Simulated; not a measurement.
The numbers below are computed, except where a source is named.
All-electron atom: Tb VII in [Xe] 4f(5/2: 5, 7/2: 0) (not the ground configuration).

Code: a radial shooting solver on a logarithmic mesh with Libxc functionals. Model: Dirac Kohn-Sham, BLYP, spin-unpolarised, spherical densities, finite nucleus; Fermi nuclear charge, rms radius 5.06 fm.

Energy parts (eV):
total: -318647.06
kinetic: 348518.11
electron-nucleus: -778411.95
Hartree: 118162.55
exchange-correlation: -6915.77

Orbitals (lengths in bohr, moments of r in powers of bohr; <r^-3> diverges for s and p1/2; r(max) is where P^2 peaks; r(90%) holds 90 % of the orbital's charge):
[
 {"orbital": "1s1/2", "occ.": "2", "eigenvalue (eV)": "-51902.68", "<r^-3>": "-", "<r^4>": "1.063e-06", "r(max)": "0.01364", "r(90%)": "0.0389"},
 {"orbital": "2s1/2", "occ.": "2", "eigenvalue (eV)": "-8687.109", "<r^-3>": "-", "<r^4>": "0.0001676", "r(max)": "0.07768", "r(90%)": "0.142"},
 {"orbital": "2p1/2", "occ.": "2", "eigenvalue (eV)": "-8261.053", "<r^-3>": "-", "<r^4>": "0.0001034", "r(max)": "0.05859", "r(90%)": "0.125"},
 {"orbital": "2p3/2", "occ.": "4", "eigenvalue (eV)": "-7514.503", "<r^-3>": "10440", "<r^4>": "0.0001371", "r(max)": "0.06451", "r(90%)": "0.134"},
 {"orbital": "3s1/2", "occ.": "2", "eigenvalue (eV)": "-2011.561", "<r^-3>": "-", "<r^4>": "0.006472", "r(max)": "0.2201", "r(90%)": "0.351"},
 {"orbital": "3p1/2", "occ.": "2", "eigenvalue (eV)": "-1826.179", "<r^-3>": "-", "<r^4>": "0.005865", "r(max)": "0.2074", "r(90%)": "0.344"},
 {"orbital": "3p3/2", "occ.": "4", "eigenvalue (eV)": "-1672.167", "<r^-3>": "2229", "<r^4>": "0.007237", "r(max)": "0.2198", "r(90%)": "0.362"},
 {"orbital": "3d3/2", "occ.": "4", "eigenvalue (eV)": "-1352.315", "<r^-3>": "375.5", "<r^4>": "0.005202", "r(max)": "0.1744", "r(90%)": "0.334"},
 {"orbital": "3d5/2", "occ.": "6", "eigenvalue (eV)": "-1318.748", "<r^-3>": "332.4", "<r^4>": "0.005551", "r(max)": "0.1779", "r(90%)": "0.340"},
 {"orbital": "4s1/2", "occ.": "2", "eigenvalue (eV)": "-481.3279", "<r^-3>": "-", "<r^4>": "0.1538", "r(max)": "0.5035", "r(90%)": "0.771"},
 {"orbital": "4p1/2", "occ.": "2", "eigenvalue (eV)": "-408.3762", "<r^-3>": "-", "<r^4>": "0.1726", "r(max)": "0.5069", "r(90%)": "0.795"},
 {"orbital": "4p3/2", "occ.": "4", "eigenvalue (eV)": "-373.1859", "<r^-3>": "511.1", "<r^4>": "0.2112", "r(max)": "0.5328", "r(90%)": "0.836"},
 {"orbital": "4d3/2", "occ.": "4", "eigenvalue (eV)": "-252.5843", "<r^-3>": "74.50", "<r^4>": "0.2841", "r(max)": "0.5372", "r(90%)": "0.903"},
 {"orbital": "4d5/2", "occ.": "6", "eigenvalue (eV)": "-246.0816", "<r^-3>": "65.13", "<r^4>": "0.3025", "r(max)": "0.5455", "r(90%)": "0.917"},
 {"orbital": "4f5/2", "occ.": "5", "eigenvalue (eV)": "-101.1224", "<r^-3>": "10.96", "<r^4>": "0.7874", "r(max)": "0.5261", "r(90%)": "1.16"},
 {"orbital": "4f7/2", "occ.": "0", "eigenvalue (eV)": "-100.0760", "<r^-3>": "10.62", "<r^4>": "0.8141", "r(max)": "0.5300", "r(90%)": "1.17"},
 {"orbital": "5s1/2", "occ.": "2", "eigenvalue (eV)": "-129.6684", "<r^-3>": "-", "<r^4>": "3.811", "r(max)": "1.122", "r(90%)": "1.72"},
 {"orbital": "5p1/2", "occ.": "2", "eigenvalue (eV)": "-106.9092", "<r^-3>": "-", "<r^4>": "5.304", "r(max)": "1.196", "r(90%)": "1.87"},
 {"orbital": "5p3/2", "occ.": "4", "eigenvalue (eV)": "-100.5139", "<r^-3>": "93.05", "<r^4>": "6.421", "r(max)": "1.257", "r(90%)": "1.96"}
]

The highest occupied level is 5p3/2 at -100.51 eV. The density falls to 0.001 e/bohr^3 at r = 2.84 bohr. The electron density at the nucleus is 6.871e+05 e/bohr^3.

The run behind this took 0.15 s on one thread (processor not recorded).
